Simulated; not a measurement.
Reactions of GaH8NSi2 (`[NH2][GaH][SiH2][SiH3]`).

Isolated molecules relaxed with PBE0-D4/def2-TZVP; ΔE leaves out vibrations. CCSD(T)/CBS adds triple-zeta CCSD(T) − MP2 to the extrapolated MP2 energy (def2 sets, frozen cores). This one scheme is used for every species. Elements past krypton have def2 core potentials. For Br, Ga, I, Sc outer-core shells are correlated without core-valence functions, which leaves a few kJ/mol of doubt a bond. Scalar relativity is left out up to krypton. Each species was taken in one conformer, which may not be the lowest. Close contacts that the SMILES don't draw, and that count in the energies: H···Al 2.01 Å in `[AlH2][SiH2][SiH2][SiH3]`.

Order these by ΔE at CCSD(T)/CBS, lowest first. (Best estimate.)
A. `[NH2][GaH][SiH2][SiH3]` + `[OH][Sc]([F])[Cl]` → `[F][Sc]([Cl])[O][SiH3]` + `[NH2][GaH][SiH3]`
B. `[NH2][GaH][SiH2][SiH3]` + `C=C(N)Br` → `[NH2][GaH][Br]` + `C=C(N)[SiH2][SiH3]`
C. `[NH2][GaH][SiH2][SiH3]` + HCl → `[SiH3][SiH2]Cl` + `[NH2][GaH2]`
D. `[NH2][GaH][SiH2][SiH3]` + `[AlH2][O][SiH3]` → `[SiH3]O[SiH2][SiH3]` + `[NH2][GaH][AlH2]`
E. `[NH2][GaH][SiH2][SiH3]` + `BOC(C)F` → `CC(F)[O][GaH][NH2]` + `B[SiH2][SiH3]`
F. `[NH2][GaH][SiH2][SiH3]` + `O=C[SiH2][SiH2][AlH2]` → `[NH2][GaH][SiH2]C=O` + `[AlH2][SiH2][SiH2][SiH3]`
G. `[NH2][GaH][SiH2][SiH3]` + `B[SiH2]O` → `B[SiH2][SiH3]` + `[NH2][GaH][SiH2]O`
H. `[NH2][GaH][SiH2][SiH3]` + `N=CI` → `N=[CH][GaH][NH2]` + `[SiH3][SiH2]I`

B (-36.7 kcal/mol), A (-23.9 kcal/mol), H (-19.4 kcal/mol), C (-14.3 kcal/mol), F (-1.8 kcal/mol), G (+1.7 kcal/mol), D (+18.4 kcal/mol), E (+27.4 kcal/mol).

Largest T1 diagnostic: 0.016, for `[NH2][GaH][SiH2]C=O`.

Wall-clock times of runs on species here (2 to 14 atoms): PBE0-D4/def2-TZVP relaxation (24 runs), 0.65 s to 3.1 min each on 2 to 4 threads, plus one NVIDIA H100 GPU for 3 of the runs; PBE0-D4/def2-TZVP vibrational analysis (19 runs), 1.5 s to 4 min each on 2 to 4 threads, plus one NVIDIA H100 GPU for 3 of the runs. They ran on various AMD EPYC, Arm Neoverse and Intel Xeon processors (where recorded). Some hosts and some GPUs were shared with other jobs. The program was a development build.
